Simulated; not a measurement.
The structure below was handed to an optimiser as a first guess. Mo(O)F3, multiplicity 4.

```xyz
5

Mo     0.0506    -0.0491    -0.0977
O      1.1543     0.0211    -1.2898
F      1.1316    -0.3156     1.3091
F     -1.3852    -0.4754    -0.9682
F     -0.9512     0.8190     1.0467
```
Charge 0, spin multiplicity 4.

Task: Does this structure survive relaxation with B3LYP (VWN5)/def2-TZVP with def2 ECPs, unrestricted, and what comes out?

Result: After 20 energy evaluations the energy has fallen by 67.3 kcal/mol and the intended bonds are there, in a shape that is four-coordinate with largest angles of 116° and 116°. The end point (Cs): minimum.

Final geometry:
Bonds (Å): Mo1–O2 1.928, Mo1–F3 1.869, Mo1–F4 1.855, Mo1–F5 1.855; angles (°): O2–Mo1–F3 78.6, O2–Mo1–F4 114.9, O2–Mo1–F5 114.9, F3–Mo1–F4 115.7, F3–Mo1–F5 115.7, F4–Mo1–F5 113.0.

At this level the state lies 73.3 kcal/mol above the end found at multiplicity 2. At the end point <S²> = 3.76. Spin–orbit coupling is left out, which matters for heavy atoms. Bonds are judged by distance (1.2 times the sum of covalent radii, 1.32 for bridging hydrogen, 1.5 where pieces are held stiffly; atoms across a flat four-ring of two O, N, S or halogen bridges, and doubly bridged s-block atoms, are not joined).
